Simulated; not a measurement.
Results of a calculation; reference values are marked as such.
Coulomb parameter of the 5f shell of the fermium ion Fm2+ in the model configuration [Rn] 5f11 7p1, as a second difference U = [E(n + 1) + E(n - 1) - 2 E(n)] / (1)^2 with all orbitals relaxed. "Bare": the charge of the atom changes with n. "Screened": the 7p shell takes up the change at fixed total charge, which measures U(5f,5f) + U(7p,7p) - 2 U(5f,7p). Level of theory: scalar-relativistic Kohn-Sham, LDA (Slater exchange, Perdew-Wang correlation), spin-unpolarised, spherical densities, point nucleus (a radial shooting solver on a logarithmic mesh with Libxc functionals).

| case | configuration | E - E(n) (eV) |
|---|---|---|
| start | [Rn] 5f11 7p1 | 0.000 |
| bare +1 | [Rn] 5f12 7p1 | -20.716 |
| bare -1 | [Rn] 5f10 7p1 | 35.624 |
| screened +1 | [Rn] 5f12 | -12.503 |
| screened -1 | [Rn] 5f10 7p2 | 18.590 |

U(bare) = 14.908 eV, U(screened by 7p) = 6.087 eV, against the Slater integral F0(5f,5f) = 23.305 eV with frozen orbitals.

Run times: 5 timed runs behind this took 0.21 to 0.24 s of wall time each (median 0.22 s), on one thread (processor not recorded).
